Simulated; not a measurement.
`F[SiH2][GeH2][SiH3]` + CH₃SH → `C[S][GeH2][SiH3]` + `F[SiH3]`  (cleavage of the Ge–Si bond)

Program: an electronic-structure code. Geometries: PBE0-D4/def2-TZVP. ΔE: electronic, gas phase. CCSD(T)/CBS adds triple-zeta CCSD(T) − MP2 to the extrapolated MP2 energy (def2 sets, frozen cores). This one scheme is used for every species. DFT in def2-TZVPP. B3LYP here is the variant with VWN-RPA as its local correlation; programs differ in this. For Ge outer-core shells are correlated without core-valence functions, which leaves a few kJ/mol of doubt a bond. Scalar relativity is left out up to krypton. One conformer a species, not always the lowest.

Question: Is it downhill or uphill in electronic energy at CCSD(T)/CBS, and by how much? (Estimate.)

Answer: the program gave: Downhill: ΔE = -0.32 eV.

Question: What do these levels give: PBE0-D4, B3LYP-D4, ωB97M-V, MP2/def2-TZVPP, HF/CBS(def2), CCSD/CBS(def2)? (An estimate is asked.)

Answer: the program gave: PBE0-D4 -0.26, B3LYP-D4 -0.32, ωB97M-V -0.31, MP2/def2-TZVPP -0.41, HF/CBS(def2) -0.39, CCSD/CBS(def2) -0.31 eV.

Largest T1 diagnostic among the species: 0.012.

The D4 term adds −0.05 eV with B3LYP and −0.03 eV with PBE0; it sums over pairs of atoms, weighted by their polarisabilities, and B3LYP, whose exchange is more repulsive, gets the larger term.

Wall-clock times of runs on species here (5 to 12 atoms): PBE0-D4/def2-TZVPP single point (4 runs), 0.35 to 4.4 s each; CCSD(T)/def2-TZVPP single point (4 runs), 1.4 s to 3 min each. They ran on 2 to 4 threads of various Intel Xeon processors (where recorded). Some hosts were shared with other jobs. The program was a development build.
